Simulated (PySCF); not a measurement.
A PySCF script (with the pyscf-properties extension) for the NMR shieldings of SMILES C[Si@@H](C#N)C[C@@H]([SiH3])Br, C₄H₁₀BrNSi₂, on a GFN2-xTB geometry:

```python
import basis_set_exchange as bse
import numpy as np
from pyscf import gto, dft
from pyscf.prop import nmr

atoms = """
C     2.053026    0.776158   -0.402493
Si    1.087985   -0.799733    0.026401
C     2.241579   -1.931860    0.970896
N     2.956117   -2.623616    1.538806
C    -0.354313   -0.443350    1.226827
C    -1.233285    0.701107    0.777807
Si   -2.336983    0.394502   -0.752968
Br   -2.542028    1.142945    2.220660
H     1.485256    1.409523   -1.079120
H     2.994161    0.537219   -0.889556
H     2.284927    1.360820    0.484871
H     0.659397   -1.546618   -1.162407
H    -0.959217   -1.345101    1.349219
H     0.063742   -0.221016    2.214868
H    -0.648942    1.616828    0.682401
H    -1.460289    0.176855   -1.906810
H    -3.155389    1.588196   -0.939282
H    -3.144503   -0.786543   -0.464896
"""
names = dict.fromkeys(["C", "Si", "N", "Br", "H"], "pcSseg-1")
basis = {el: gto.basis.parse(bse.get_basis(n, elements=[el], fmt="nwchem")) for el, n in names.items()}
mol = gto.M(atom=atoms, basis=basis, charge=0, verbose=0)
mf = dft.RKS(mol, xc="PBE0")
mf.grids.level = 2
mf.grids.alignment = dft.numint.BLKSIZE   # the property module wants whole blocks of grid points
mf.conv_tol = 1e-9
mf.kernel()

calc = nmr.RKS(mf)   # GIAO
C = mf.mo_coeff
Co = C[:, mf.mo_occ > 0]
resp = mf.gen_response(singlet=True, hermi=2)
def vind(x):   # induced exchange potential for any number of trial vectors
    d = np.einsum("pi,xij,qj->xpq", C, 2 * x.reshape(-1, C.shape[1], Co.shape[1]), Co, optimize=True)
    return np.einsum("xpq,pi,qj->xij", resp(d - d.transpose(0, 2, 1)), C, Co, optimize=True).ravel()
mo1, _ = nmr.rhf.solve_mo1(calc, with_cphf=vind)
sigma = calc.kernel(mo1)
for i, s in enumerate(sigma):   # ppm
    print("%2d %-2s %9.2f" % (i, mol.atom_pure_symbol(i), np.trace(s) / 3))
```

Task: Give the expected output.

Result: 
```
 0 C     192.78
 1 Si    396.23
 2 C      61.67
 3 N     -95.97
 4 C     158.78
 5 C     142.90
 6 Si    410.67
 7 Br   2005.75
 8 H      31.42
 9 H      31.09
10 H      31.24
11 H      27.12
12 H      29.83
13 H      29.54
14 H      28.14
15 H      27.54
16 H      27.58
17 H      27.77
```

These numbers come from an equivalent density-fitted implementation of the same equations, which agrees with the script to about 0.01 ppm for H and up to a few tenths of a ppm for heavy atoms, so last digits may differ.

Relativistic effects, spin–orbit coupling among them, are left out; they matter for Br and for the light atoms bonded to it.

Size and cost of the density-fitted run: 224 basis functions, 110 s wall time on 1 thread of an Arm Neoverse N1, shared host; peak memory 1.1 GiB.
